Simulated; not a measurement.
Born–Oppenheimer molecular dynamics of C₂H₁₁GaSi (15 atoms, charge 0, multiplicity 1). It starts at the highest image of a converged band. Of that band: The profile has 2 maxima (images 2, 5) with wells between them (image 3): this band takes more than one step, which may be the mechanism or a detour left from its start path. A vibrational analysis at the climbing image gives one clearly imaginary mode, 1039i cm⁻¹: a first-order saddle point.

Method: RKS PBE/def2-SVP.

```json
{
  "ensemble": "NVE (velocity Verlet)",
  "time step": "0.5 fs",
  "steps asked": "200",
  "starting velocities drawn for": "300 K",
  "seed": "7478"
}
```

First frame:

```xyz
15
Properties=species:S:1:pos:R:3
Ga -0.151 -0.179 -0.131
H -0.083 0.472 1.473
C 1.553 0.282 -1.046
H 1.747 -0.506 -1.803
H 1.348 1.213 -1.618
C 2.755 0.465 -0.115
H 2.982 -0.459 0.458
H 3.673 0.727 -0.683
H 2.585 1.273 0.625
H -1.677 -0.324 -0.439
Si 0.317 -2.520 1.036
H 0.180 -3.358 -0.212
H 1.708 -2.740 1.572
H -0.671 -3.052 2.042
H 0.101 -0.679 1.495
```

(1) What does the run give?

(2) What happens to the structure?

(3) How do temperature and energy run in time?

## Answers

(1) All steps were run.

```json
{"steps done": "200", "time covered": "100 fs", "mean temperature over the second half": "512 K", "spread of the potential energy over the second half": "6.2 meV per atom", "mean potential energy of the second half above the start": "-23.8 meV per atom"}
```

The conserved energy stayed within 0.082 meV per atom of its start (net change 0.037 meV per atom), so the integration is sound. The kinetic energy rose, since the run started high on the potential surface and went downhill. It ends in pieces (C2H9GaSi + H2), so much of that is their flight and rotation, not heat. A run of 0.1 ps of so small a system gives no equilibrium averages. The orbitals stay closed-shell, which can raise the energy where a bond breaks towards radicals; this wasn't checked here.

(2) Between its relaxed ends the band would form Ga1–Si11, H2–H15 and break Ga1–H2, Si11–H15. These pairs go: Ga1–Si11 2.66 → 2.45 Å, H2–H15 1.17 → 0.80 Å, Ga1–H2 1.73 → 5.96 Å, Si11–H15 1.91 → 7.71 Å. In the last frame they stand as after the step (other bonds may differ from the relaxed reactants and products). Also parted: Ga1–H15 1.72 → 6.63 Å. It ends as C2H9GaSi + H2. Pairs count as bonded within 1.25 times the sum of covalent radii (0.12 Å more for H–H). The details hang on the random start.

(3) 
```csv
time (fs),T (K),potential energy less start (eV),conserved less start (meV/atom)
0,300,0.000,0.00
5,160,0.235,0.06
10,183,0.198,0.05
15,322,-0.036,0.02
20,390,-0.151,0.04
25,505,-0.344,0.02
30,529,-0.384,0.05
35,493,-0.324,0.07
40,553,-0.425,0.01
45,485,-0.310,0.04
50,400,-0.167,0.08
55,505,-0.344,0.01
60,503,-0.341,0.01
65,459,-0.267,0.06
70,503,-0.340,0.03
75,466,-0.279,0.03
80,525,-0.377,0.04
85,632,-0.557,0.04
90,538,-0.399,0.04
95,514,-0.359,0.02
100,568,-0.450,0.04
```

Run time: 3.6 min on 4 threads of AMD EPYC 9B14 (Zen 4), with other jobs on the host, peak memory 0.22 GiB.
